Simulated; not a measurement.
A set of 12 reactions (redistribution), with CCSD(T)/CBS values in kJ/mol:

| reaction | ΔE |
| --- | --- |
| `[NH2][Sn][SH]` + `[CH3][Al]([NH2])[NH2]` → `[NH2][Sn][NH2]` + `[CH3][Al]([NH2])[SH]` | 40.3 |
| `C[SiH2][Al]([F])[Cl]` + `N[Si](F)(F)[SiH3]` → `C[SiH2][Al]([F])[F]` + `N[Si](F)([SiH3])Cl` | 25.7 |
| `[CH3][Ge]([CH3])([Cl])[SeH]` + `FC[SiH2]S` → `S[SiH2]C[SeH]` + `[CH3][Ge]([CH3])([F])[Cl]` | -75.1 |
| `[OH][Ga]([Br])[O][SiH3]` + `C[O][Sc]([Cl])[O][SiH3]` → `[SiH3][O][Sc]([Cl])[O][SiH3]` + `C[O][Ga]([OH])[Br]` | 0.1 |
| `[SiH3][SiH2][O][SnH3]` + `C[SiH](N)O` → `N[SiH](O)[SnH3]` + `CO[SiH2][SiH3]` | 126.6 |
| `[NH2][Sn][SH]` + `[NH2][Cd][Br]` → `[NH2][Sn][Br]` + `[NH2][Cd][SH]` | 1.6 |
| `C[Si](S)(Cl)Cl` + `C=C[SiH2]N` → `C[Si](N)(S)Cl` + `C=C[SiH2]Cl` | -19.9 |
| `[OH][SnH2][O][SiH3]` + `C[Si](O)(F)Cl` → `O[Si](F)([SiH3])Cl` + `C[O][SnH2][OH]` | 234.2 |
| `C[O][GeH]([SH])[Cl]` + `N[SiH](O)Cl` → `[SH][GeH]([Cl])[Cl]` + `CO[SiH](N)O` | -29.0 |
| `[CH3][Cd][CH3]` + `[NH2][Ga]([NH2])[SH]` → `[CH3][Cd][SH]` + `[CH3][Ga]([NH2])[NH2]` | -28.6 |
| `[F][Hf]([SeH])([SeH])[SeH]` + `[F][Ti]([F])([F])[F]` → `[F][Ti]([F])([F])[SeH]` + `[F][Hf]([F])([SeH])[SeH]` | -9.3 |
| `[CH3][SbH][SH]` + `OCBBCl` → `[CH3][SbH][CH2]O` + `SBBCl` | -16.9 |

Isolated molecules relaxed with PBE0-D4/def2-TZVP; ΔE leaves out vibrations. CCSD(T)/CBS is the MP2 limit (def2-TZVPP, def2-QZVPP) plus CCSD(T) − MP2 in def2-TZVPP, frozen cores. This one scheme is used for every species. DFT in def2-TZVPP. B3LYP here is the variant with VWN-RPA as its local correlation; programs differ in this. Elements past krypton have def2 core potentials. For Br, Cd, Ga, Ge, Hf, Sb, Sc, Se, Sn, Ti outer-core shells are correlated without core-valence functions, which leaves a few kJ/mol of doubt a bond. Scalar relativity is left out up to krypton. Each species was taken in one conformer, which may not be the lowest. Close contacts that the SMILES don't draw, and that count in the energies: B···O 1.69 Å in `OCBBCl`.

Question: Give the mean, mean absolute and largest difference (level minus CCSD(T)/CBS, kJ/mol) for: r2SCAN-D4, PBE0-D4, B3LYP-D4, ωB97X-V, B2PLYP, r2SCAN, PBE0, HF/def2-TZVPP, SCS-MP2/def2-TZVPP, CCSD/def2-TZVPP, CCSD(T)/def2-TZVPP, MP2/def2-QZVPP, HF/CBS(def2), MP2/CBS(def2). (Estimate.)

Answer: Computed: 
| level | mean | mean absolute | largest |
| --- | --- | --- | --- |
| r2SCAN-D4 | 0.4 | 3.1 | -6.8 |
| PBE0-D4 | -1.1 | 5.5 | -19.1 |
| B3LYP-D4 | -1.2 | 5.0 | -11.7 |
| ωB97X-V | -0.3 | 3.3 | -9.6 |
| B2PLYP | -0.3 | 2.3 | -5.5 |
| r2SCAN | 0.3 | 3.2 | -6.9 |
| PBE0 | -1.5 | 5.4 | -19.5 |
| HF/def2-TZVPP | 1.1 | 6.9 | 13.6 |
| SCS-MP2/def2-TZVPP | 1.8 | 3.0 | 9.1 |
| CCSD/def2-TZVPP | 0.8 | 2.8 | 6.7 |
| CCSD(T)/def2-TZVPP | 0.7 | 2.2 | 8.4 |
| MP2/def2-QZVPP | 2.1 | 4.2 | 14.1 |
| HF/CBS(def2) | 1.1 | 7.2 | -14.4 |
| MP2/CBS(def2) | 1.8 | 3.9 | 13.7 |

The largest T1 diagnostic in the set is 0.023, for `[F][Ti]([F])([F])[F]` (customary mark 0.02).

CCSD(T)/CBS is a level of theory with its own doubt, and the functionals carry their triple-zeta basis error, so these figures describe this set and don't rank the functionals.

Wall times of runs on species here (5 to 12 atoms): PBE0-D4/def2-TZVPP single point (47 runs), 1.2 to 26 s each on 2 to 4 threads, plus one NVIDIA H100 GPU for 3 of the runs; r2SCAN-D4/def2-TZVPP single point (47 runs), 2.1 to 59 s each on 2 to 4 threads, plus one NVIDIA H100 GPU for 3 of the runs; wB97X-V/def2-TZVPP single point (47 runs), 3.4 to 41 s each on 2 to 4 threads, plus one NVIDIA H100 GPU for 3 of the runs; MP2/def2-QZVPP single point (44 runs), 3.5 to 51 s each on 2 to 4 threads, plus one NVIDIA H100 GPU for 10 of the runs; PBE0-D4/def2-TZVP relaxation (47 runs), 7.5 s to 3.3 min each on 2 to 4 threads, plus one NVIDIA H100 GPU for 11 of the runs; PBE0-D4/def2-TZVP vibrational analysis (34 runs), 21 s to 9.2 min each on 2 to 4 threads, plus one NVIDIA H100 GPU for 6 of the runs. They ran on various AMD EPYC, Arm Neoverse and Intel Xeon processors (where recorded). Some hosts and some GPUs were shared, and the program was a development build.
